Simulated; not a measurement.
The numbers below are computed, except where a source is named.
Species: the protactinium ion Pa20+. Configuration: [Xe] 4f14 5d2 7p1 (not the ground configuration).

Level of theory: scalar-relativistic Kohn-Sham, LDA (Slater exchange, Perdew-Wang correlation), spin-unpolarised, spherical densities, point nucleus (a radial shooting solver on a logarithmic mesh with Libxc functionals).

Energy parts (eV):
part                       energy
total                  -735867.92
kinetic                 863064.97
electron-nucleus      -1829034.63
Hartree                 241834.64
exchange-correlation    -11732.89

Orbitals (lengths in bohr, moments of r in powers of bohr):
orbital  occ.  eigenvalue (eV)   <1/r>
1s          2        -113430.9   120.6
2s          2        -21494.53   28.39
2p          6        -17996.22   23.81
3s          2        -5740.823   10.47
3p          6        -4767.262   9.184
3d         10        -3911.296   8.536
4s          2        -1777.603   4.581
4p          6        -1458.190   4.041
4d         10        -1133.255   3.660
4f         14        -787.3669   3.329
5s          2        -707.7756   2.151
5p          6        -600.9056   1.907
5d          2        -483.8433   1.683
7p          1        -212.2776  0.7065

The highest occupied level is 7p at -212.28 eV. The density falls to 0.001 e/bohr^3 at r = 3.01 bohr.

Cost: the calculation behind this took 0.16 s on one thread (processor not recorded).
